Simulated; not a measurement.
Kinetic energies: the exact non-interacting value of the Kohn-Sham orbitals and orbital-free approximations, as 100 (|E| - |E exact|)/|E exact|, negative where the magnitude is too small. Species: Ga29+ [He]; Zn [Ar] 3d10 4s2; Be+ [He] 2s1; Cd+ [Kr] 4d10 5s1; No2+ [Rn] 5f14. All-electron calculation, non-relativistic Kohn-Sham, exchange-only B88, spin-polarised, spherical densities, point nucleus. Program: a radial shooting solver on a logarithmic mesh with Libxc functionals. Every spin shell is full or empty, so the densities are truly spherical. Functionals are evaluated on that one density, not self-consistently.

| functional | Ga29+ | Zn | Be+ | Cd+ | No2+ |
|---|---|---|---|---|---|
| exact (hartree) | 941.577 | 1778.12 | 14.2699 | 5464.91 | 32789.4 |
| Thomas-Fermi | -8.34 | -6.36 | -10.06 | -5.35 | -4.26 |
| von Weizsacker | 0.00 | -50.66 | -4.12 | -57.89 | -67.39 |
| TF + vW | +91.66 | +42.98 | +85.82 | +36.76 | +28.35 |
| TF + vW/9 | +2.77 | -0.88 | +0.59 | -0.67 | -0.63 |
| TF + vW/5 | +11.66 | +3.51 | +9.11 | +3.07 | +2.26 |
| LC94 | +2.26 | -0.11 | +0.39 | +0.07 | +0.04 |
| APBEK | +2.11 | -0.02 | +0.35 | +0.13 | +0.06 |
| revAPBEK | +3.00 | +0.22 | +1.19 | +0.31 | +0.18 |
| Perdew 92 | +2.79 | -0.86 | +0.61 | -0.66 | -0.63 |
| Thakkar | +2.46 | -0.56 | +0.63 | -0.55 | -0.84 |
| Pearson | -2.31 | -1.29 | -3.97 | -0.92 | -0.76 |
| LKT | +62.63 | +23.32 | +56.75 | +19.49 | +14.53 |
| PG1 | +55.31 | +18.46 | +49.32 | +15.32 | +11.30 |
| DePristo-Kress | +2.96 | -0.20 | -0.16 | -0.08 | -0.19 |
| Ernzerhof | +6.71 | -0.49 | +3.38 | -0.39 | -0.45 |

Timing: 5 timed runs behind this took 0.04 to 0.24 s of wall time each (median 0.13 s), on one thread (processor not recorded).
